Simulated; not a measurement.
The numbers below are computed, except where a source is named.
All-electron atom: Pu+ in [Rn] 5f4.25 6d1.75 7s1 (fractional occupations, a model configuration).

Level of theory: Dirac Kohn-Sham, LDA (Slater exchange, Perdew-Wang correlation), spin-unpolarised, spherical densities, point nucleus; open shells are shared between the two j in proportion to 2j + 1 (a radial shooting solver on a logarithmic mesh with Libxc functionals).

Energy parts (eV):
part                       energy
total                  -807547.10
kinetic                1003247.69
electron-nucleus      -2096834.86
Hartree                 299183.23
exchange-correlation    -13143.15

Orbitals (lengths in bohr, moments of r in powers of bohr; r(max) is where P^2 peaks):
1s1/2: occ. 2; eigenvalue (eV) -122027.3; r(max) 0.007800; <r^4> 1.743e-07
2s1/2: occ. 2; eigenvalue (eV) -22987.46; r(max) 0.04695; <r^4> 0.00002340
2p1/2: occ. 2; eigenvalue (eV) -22180.47; r(max) 0.03331; <r^4> 0.00001331
2p3/2: occ. 4; eigenvalue (eV) -17919.92; r(max) 0.04252; <r^4> 0.00002607
3s1/2: occ. 2; eigenvalue (eV) -5851.960; r(max) 0.1327; <r^4> 0.0008324
3p1/2: occ. 2; eigenvalue (eV) -5485.614; r(max) 0.1227; <r^4> 0.0007035
3p3/2: occ. 4; eigenvalue (eV) -4498.398; r(max) 0.1410; <r^4> 0.001147
3d3/2: occ. 4; eigenvalue (eV) -3923.671; r(max) 0.1081; <r^4> 0.0007218
3d5/2: occ. 6; eigenvalue (eV) -3725.826; r(max) 0.1130; <r^4> 0.0008292
4s1/2: occ. 2; eigenvalue (eV) -1518.325; r(max) 0.2950; <r^4> 0.01673
4p1/2: occ. 2; eigenvalue (eV) -1352.499; r(max) 0.2907; <r^4> 0.01694
4p3/2: occ. 4; eigenvalue (eV) -1092.015; r(max) 0.3260; <r^4> 0.02640
4d3/2: occ. 4; eigenvalue (eV) -829.5994; r(max) 0.3133; <r^4> 0.02732
4d5/2: occ. 6; eigenvalue (eV) -782.0546; r(max) 0.3234; <r^4> 0.03083
4f5/2: occ. 6; eigenvalue (eV) -436.4923; r(max) 0.2732; <r^4> 0.03160
4f7/2: occ. 8; eigenvalue (eV) -423.8653; r(max) 0.2776; <r^4> 0.03349
5s1/2: occ. 2; eigenvalue (eV) -350.3697; r(max) 0.6088; <r^4> 0.2920
5p1/2: occ. 2; eigenvalue (eV) -284.8062; r(max) 0.6250; <r^4> 0.3472
5p3/2: occ. 4; eigenvalue (eV) -220.9662; r(max) 0.6976; <r^4> 0.5459
5d3/2: occ. 4; eigenvalue (eV) -125.1667; r(max) 0.7493; <r^4> 0.8961
5d5/2: occ. 6; eigenvalue (eV) -115.6273; r(max) 0.7728; <r^4> 1.024
5f5/2: occ. 1.82143; eigenvalue (eV) -14.7376; r(max) 0.9661; <r^4> 8.192
5f7/2: occ. 2.42857; eigenvalue (eV) -13.5626; r(max) 0.9844; <r^4> 9.386
6s1/2: occ. 2; eigenvalue (eV) -60.6111; r(max) 1.282; <r^4> 6.746
6p1/2: occ. 2; eigenvalue (eV) -41.1089; r(max) 1.392; <r^4> 10.79
6p3/2: occ. 4; eigenvalue (eV) -30.2779; r(max) 1.587; <r^4> 19.38
6d3/2: occ. 0.7; eigenvalue (eV) -9.3689; r(max) 2.143; <r^4> 118.7
6d5/2: occ. 1.05; eigenvalue (eV) -8.6363; r(max) 2.249; <r^4> 145.5
7s1/2: occ. 1; eigenvalue (eV) -10.3134; r(max) 3.138; <r^4> 286.4

The highest occupied level is 6d5/2 at -8.636 eV. The density falls to 0.001 e/bohr^3 at r = 4.74 bohr. Summed over all electrons, <r^2> = 79.34 bohr^2, which gives a Langevin (diamagnetic) susceptibility term of -62.8 x 10^-6 cm^3/mol.

Timing: the calculation behind this took 0.23 s (wall time) on one thread (processor not recorded).
